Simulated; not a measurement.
Input (CCSD(T)/STO-3G):

Input:
```yaml
crystal:
  periodic: [false, false, false]
  atoms:
    - {symbol: Ge, position_ang: [-0.00000000, -0.00000000, -1.16137475]}
    - {symbol: Br, position_ang: [0.00000000, 0.00000000, 1.06182835]}
basis:
  gaussian:
    orbitals: STO-3G
total_charge: 1
magnetization: {spin_polarized: false}
correlation: {method: ccsd_t, electrons: outside_noble_gas}
```

Output:

```
Functional definition: HF
integrals: 0.01 GiB planned
350 factors; integrals over basis functions are off by at most 1.9e-5 eV
mean field: 0.12 GiB planned
mean field evaluation 1: about -125067.3604 eV, gradient 1.8e1 eV
mean field evaluation 2: about -125067.3653 eV, gradient 1.8e1 eV
mean field evaluation 4: about -125069.9991 eV, gradient 1.0e0 eV
mean field evaluation 8: about -125070.0098 eV, gradient 1.8e-6 eV
mean field -125070.00979291 eV, -4596.2380843921 hartree, gradient 2.0e-6 eV, S^2 0.000000; 0 other end points of the search recorded, 0 dependent functions left out
28 core orbitals not correlated, not the lowest: weight in the atoms' cores, before any rotation towards them, 0.963 or more for the frozen orbitals, at most 0.029 for the correlated occupied ones
reference -125070.00979291 eV, -4596.2380843921 hartree; 5, 5 occupied and 3, 3 virtual orbitals, 350 factors
second order -1.23945754 eV of doubles, -0.00000000 eV of singles
coupled cluster: 0.04 GiB planned
cycle   1  -1.34582020 eV  change   -1.1e-1 eV  update   1.1e-1
cycle   2  -1.51211457 eV  change   -1.7e-1 eV  update   3.6e-2
cycle   3  -1.56355255 eV  change   -5.1e-2 eV  update   2.3e-2
cycle   4  -1.56094076 eV  change    2.6e-3 eV  update   3.8e-3
cycle   5  -1.56122030 eV  change   -2.8e-4 eV  update   1.6e-3
cycle   6  -1.56072414 eV  change    5.0e-4 eV  update   2.1e-4
cycle   7  -1.56063016 eV  change    9.4e-5 eV  update   4.7e-5
cycle   8  -1.56064256 eV  change   -1.2e-5 eV  update   1.7e-5
cycle   9  -1.56064379 eV  change   -1.2e-6 eV  update   2.7e-6
perturbative correction -0.14910957 eV, -0.0054796756 hartree
Total energy: -125071.71954627 eV, -4596.3009166691 hartree
```
